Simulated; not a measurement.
Reactions of C2H7InSi (`C=[C]([SiH3])[InH2]`).

Gas-phase electronic energies from the program, PBE0-D4/def2-TZVP geometries. CBS: MP2 limit from def2 TZ/QZ plus the TZ coupled-cluster correction, frozen cores. This one scheme is used for every species, atoms too. Open shells (•) are unrestricted, without spin–orbit coupling. Spin–orbit coupling would lower the free atoms: a little for C, Si; strongly for In. def2 core potentials past Kr. For Ge, In, Sn outer-core shells are correlated without core-valence functions, so the limit isn't a true one: a few kJ/mol of doubt a bond, and 10 to 20 or more in all where bonds break to atoms. Scalar relativity is left out up to krypton. Each species was taken in one conformer, which may not be the lowest.

```tsv
reaction	CCSD(T)/CBS(def2) (kJ/mol)
`C=[C]([SiH3])[InH2]` + `NN([SiH3])[SiH3]` → `[SiH3][N]([SiH3])[InH2]` + `C=C(N)[SiH3]`	-190
`C=[C]([SiH3])[InH2]` + H₂O → `[OH][InH2]` + `C=C[SiH3]`	-45
`C=[C]([SiH3])[InH2]` + `Cl[CH2][SnH3]` → `[SiH3][SnH2][CH2]Cl` + `C=[CH][InH2]`	-25
`C=[C]([SiH3])[InH2]` + `C[S][AlH][OH]` → `C[S][AlH][O][InH2]` + `C=C[SiH3]`	-64
`C=[C]([SiH3])[InH2]` + `C[O][GeH]([OH])[Cl]` → `C[O][GeH]([Cl])[O][SiH3]` + `C=[CH][InH2]`	-93
`C=[C]([SiH3])[InH2]` + H–F → `C=[C](F)[InH2]` + SiH₄	85
`C=[C]([SiH3])[InH2]` + `C=C(F)S` → `C=C(F)S[SiH3]` + `C=[CH][InH2]`	?
`C=[C]([SiH3])[InH2]` + `N=C=O` → `O=C=[N][InH2]` + `C=C[SiH3]`	?
`C=[C]([SiH3])[InH2]` → 2 C• + 7 H• + In• + Si•	3495
`C=[C]([SiH3])[InH2]` → `C=[CH][InH2]` + `[SiH2]`	?
```

Question: Fill in the missing values. (Best estimate.)

Answer: The calculation gave: `C=[C]([SiH3])[InH2]` + `C=C(F)S` → `C=C(F)S[SiH3]` + `C=[CH][InH2]`: -50.7 kJ/mol; `C=[C]([SiH3])[InH2]` + `N=C=O` → `O=C=[N][InH2]` + `C=C[SiH3]`: -88.7 kJ/mol; `C=[C]([SiH3])[InH2]` → `C=[CH][InH2]` + `[SiH2]`: +245.2 kJ/mol.

Largest T1 diagnostic: 0.018, for `N=C=O`.

Wall-clock times of runs on species here (2 to 13 atoms): PBE0-D4/def2-TZVP relaxation (22 runs), 0.76 s to 3.1 min each on 2 to 4 threads, plus one NVIDIA H100 GPU for one of the runs; PBE0-D4/def2-TZVP vibrational analysis (19 runs), 0.8 s to 3.5 min each on 2 to 4 threads. They ran on various AMD EPYC, Arm Neoverse and Intel Xeon processors (where recorded). Some hosts and some GPUs were shared, so the times are rough. The program was a development build.
